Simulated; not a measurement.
One start relaxed at several levels (unnamed code in def2-TZVP with def2 ECPs; the program runs unrestricted): SnI3, multiplicity 2.

```xyz
4

Sn     0.2085     0.6049     0.3828
I      2.3953    -0.6069    -0.8277
I     -1.0149    -1.3362     2.0029
I     -1.5889     1.3382    -1.5580
```
Charge 0, spin multiplicity 2.

Bonds are judged by distance (1.2 times the sum of covalent radii, 1.32 for bridging hydrogen, 1.5 where pieces are held stiffly; atoms across a flat four-ring of two O, N, S or halogen bridges, and doubly bridged s-block atoms, are not joined).

The multiplicity alone is fixed; the levels may sit in different spatial states.

| level | first stationary point | lowering from it (kcal/mol) | final structure | point group | I–Sn bonds (Å) | lowest mode (cm⁻¹) | rough cost (core-s, shared machine) |
|---|---|---|---|---|---|---|---|
| PBE | minimum | 0.0 | same bonds, pyramidal, angles summing to 329° | C3v | 2.751 to 2.752 | 41 | 200 |
| r2SCAN | minimum | 0.0 | same bonds, pyramidal, angles summing to 328° | C3v | 2.720 | 45 | 500 |
| B3LYP (VWN5) | minimum | 0.0 | same bonds, pyramidal, angles summing to 330° | C3v | 2.757 to 2.758 | 43 | 500 |
| PBE0 | minimum | 0.0 | same bonds, pyramidal, angles summing to 328° | C3v | 2.711 | 45 | 500 |

No other multiplicity that converged ends lower. Spin–orbit coupling is left out, which matters for heavy atoms.
PBE: At the end point <S²> = 0.75.
r2SCAN, B3LYP (VWN5), PBE0: At the end point <S²> = 0.76.
